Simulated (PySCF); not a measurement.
# A single-point calculation

[AcH3(H2O)]− (doublet). PySCF 2.14.0, UKS PBE0, Ac Stuttgart RSC 1997 with ECP60, H def2-SVP, O def2-SVP; non-relativistic Hamiltonian with scalar-relativistic core potentials where named; density fitting; no spin-orbit coupling. Purpose: one electron added, vertical, doublet.

```python
mol = gto.M(atom='''
Ac     0.16751    -0.16778     0.16778
H      1.36835     1.24002     1.39037
H     -1.21253    -1.39300     1.39300
H      1.36835    -1.39037    -1.24002
O     -1.38352     1.37328    -1.37328
H     -1.70331     2.26317    -1.17314
H     -1.70331     1.17314    -2.26317''',
    basis={'Ac': 'Stuttgart RSC 1997', 'H': 'def2-SVP', 'O': 'def2-SVP'},
    ecp={'Ac': 'Stuttgart RSC 1997'},
    charge=-1, spin=1)
mf = dft.UKS(mol, xc='PBE0')
mf.grids.atom_grid = (50, 194)  # f atoms: unpruned, at least (60, 302)
mf = mf.density_fit()  # fitting sets: Ac AutoAux, H def2-universal-JKFIT, O def2-universal-JKFIT
mf.conv_tol = 1e-08; mf.max_cycle = 55
mf.kernel(dm0)  # dm0: converged density of the relaxed state
```

Run from Python with OMP_NUM_THREADS=2; the lines above give its settings. Where DIIS fails, smearing, a level shift and second-order steps follow.
It took 6.8 s on 2 threads of Intel(R) Xeon(R) Platinum 8488C (Sapphire Rapids), with other jobs on the host, from an already converged density.

Problem. Where do the frontier levels lie, over both spins?

Solution. HOMO 0.48 eV, LUMO 0.73 eV. The highest filled level lies above zero, as often for anions with such functionals and bases; it isn't the detachment energy.

Problem. What are the Mulliken charges and spins?

Solution. 
| atom | charge (e) | spin (e) |
| --- | --- | --- |
| Ac1 | -0.410 | 0.856 |
| H2 | -0.225 | 0.006 |
| H3 | -0.228 | 0.005 |
| H4 | -0.225 | 0.006 |
| O5 | -0.258 | -0.021 |
| H6 | 0.173 | 0.074 |
| H7 | 0.173 | 0.074 |

Problem. How does its energy compare with the relaxed singlet of charge +0 in vacuum?

Solution. It lies 0.471 eV lower.

Open shells may have lower solutions than the one found.
